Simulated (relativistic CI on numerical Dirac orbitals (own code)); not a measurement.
Radial Dirac CI calculation of Og2+.

Command:

```sh
python run_levels.py task.json out
```

Input:

```
atom Og  Z=118  charge=2  electrons=116
nucleus A=295  rms_radius_fm=6.1352
hamiltonian dirac-coulomb  breit=on  qed=on  c_scale=1
orbitals kli  potential=per-configuration
slater_scale 0.6
correlation none
mixing on
grid step=0.0125 r_max=107.9
scf mixing=0.4 start=green max_iterations=150 tolerance=2e-08 node_fill=0.05
configurations
  [Rn] 5f14 6d10 7s2 7p4
  [Rn] 5f14 6d10 7s2 7p3 7d
end
```

Output:

```
SCF 1: [Rn] 5f14 6d10 7s2 7p4
 iter      energy (Ha)   residual   last orbital (Ha)
    1    -54734.691079   3.72e+00     -1.43272
    2    -54794.928441   1.77e+00     -0.96900
    3    -54803.840720   6.30e-01     -0.87864
    4    -54805.177885   8.46e-02     -0.90770
    5    -54805.184875   3.17e-02     -0.89740
    6    -54805.191024   1.06e-02     -0.89023
    7    -54805.194546   2.79e-03     -0.89369
    8    -54805.193949   1.76e-04     -0.89292
    9    -54805.193998   9.98e-05     -0.89288
   10    -54805.194018   1.82e-06     -0.89292
   11    -54805.194019   7.11e-07     -0.89292
   12    -54805.194018   8.79e-09     -0.89292
SCF 2: [Rn] 5f14 6d10 7s2 7p3 7d
 iter      energy (Ha)   residual   last orbital (Ha)
    1    -54734.691271   3.72e+00     -0.68907
    2    -54794.363243   1.77e+00     -0.49612
    3    -54803.278227   6.32e-01     -0.46430
    4    -54804.613391   7.88e-02     -0.47505
    5    -54804.619304   3.24e-02     -0.47115
    6    -54804.625935   1.11e-02     -0.46774
    7    -54804.629421   2.46e-03     -0.46907
    8    -54804.629102   6.86e-04     -0.46886
    9    -54804.628964   1.36e-04     -0.46876
   10    -54804.628993   5.28e-07     -0.46878
   11    -54804.628993   3.02e-07     -0.46878
   12    -54804.628993   6.56e-09     -0.46878
orbital energies (Ha): 6s -8.7786  6p1/2 -7.0454  6p3/2 -4.3327  6d3/2 -2.2247  6d5/2 -1.9708  7s -1.7614  7p1/2 -1.2891  7p3/2 -0.8929
configuration averages (Ha): Dirac-Coulomb, Breit, QED
  7p4                         -54805.194018   98.989053   68.347687
  7p3 7d                      -54804.628993   98.987093   68.347328
levels: no., configuration, term, J, E (cm-1), weight
   1 7p4                    3P   2                0.0  0.69
   2 7p4                    1S   0             7874.7  0.64
   3 7p3 7d                 3D*  2            84419.8  0.33
   4 7p3 7d                 3F*  3            86221.5  0.29
   5 7p3 7d                 3P*  0            87051.9  0.62
   6 7p3 7d                 3F*  4            87361.1  0.50
   7 7p3 7d                 3P*  1            87421.6  0.32
   8 7p3 7d                 3D*  2            90390.3  0.33
   9 7p4                    3P   1            93639.7  1.00
  10 7p3 7d                 3D*  3            95500.9  0.41
  11 7p3 7d                 3D*  1            96811.6  0.41
  12 7p4                    1D   2            97202.6  0.69
  13 7p3 7d                 3D*  1           178167.9  0.50
  14 7p3 7d                 5D*  2           178603.3  0.40
lowest total energy -54638.153152 Ha
end: converged
```

Against the reference input this run has: Slater scale 0.6. The reference run ends at -54638.155969 Ha with Breit and QED terms.

With so few configurations and no correlation, terms lie too far apart (by 10 to 50 % or more near neutrality), their order can be wrong, and levels of other configurations are missing.
